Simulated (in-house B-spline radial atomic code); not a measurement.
Configurations of Bh3+, with energies counted from [Rn] 5f14 6d4. Computed with an all-electron radial atomic-structure program (B-spline basis): Dirac-Hartree-Fock, average of configuration, Fermi nucleus of rms radius 5.97332 fm. Energies include first-order Breit, QED and recoil terms.

Occupations are held fixed; configurations that lie above the ionisation limit could autoionise.

| configuration | E - E(ref) (eV) | highest orbital | its <r> (bohr) |
| --- | --- | --- | --- |
| [Rn] 5f14 6d3 8s1 | 18.108 | 8s1/2 | 4.955 |
| [Rn] 5f14 6d3 6f1 | 20.895 | 6f7/2 | 4.229 |
| [Rn] 5f14 6d3 10g1 | 32.788 | 10g7/2 | 34.77 |
| [Rn] 5f13 6d4 10g1 | 69.859 | 10g7/2 | 34.74 |
| [Xe] 4f14 5d10 5f14 6s2 6p5 6d4 10f1 | 80.091 | 10f7/2 | 21.98 |
| [Xe] 4f14 5d10 5f14 6s2 6p5 6d4 9g1 | 80.867 | 9g7/2 | 27.64 |
| [Xe] 4f14 5d10 5f14 6s2 6p5 6d4 10g1 | 81.382 | 10g7/2 | 34.73 |
| [Xe] 4f13 5d10 5f14 6s2 6p6 6d4 7p1 | 821.71 | 7p3/2 | 3.324 |

Task: Order these further configurations by energy, lowest first.
A. [Rn] 5f13 6d4 10s1
B. [Rn] 5f14 6d3 9p1
C. [Rn] 5f13 6d4 7s1
D. [Xe] 4f13 5d10 5f14 6s2 6p6 6d4 10s1
E. [Xe] 4f14 5d10 5f14 5g1 6s2 6p5 6d4

Result: B (26.429 eV), C (36.508 eV), A (65.119 eV), E (74.826 eV), D (840.18 eV).

Task: How far above the reference does [Rn] 5f13 6d4 7g1 lie?

Result: 67.578 eV; its least bound orbital is 7g7/2 with <r> = 15.71 bohr.

Task: How far above the reference does [Xe] 4f14 5d10 5f14 6s2 6p5 6d4 8s1 lie?

Result: 66.573 eV; its least bound orbital is 8s1/2 with <r> = 4.922 bohr.

Task: How far above the reference does [Xe] 4f13 5d10 5f14 6s2 6p6 6d5 lie?

Result: 810.41 eV; its least bound orbital is 6d5/2 with <r> = 1.871 bohr.

Timing: 17 timed runs behind this needed 2 to 7.8 s of wall time each (median 2.2 s), on one thread (processor not recorded).
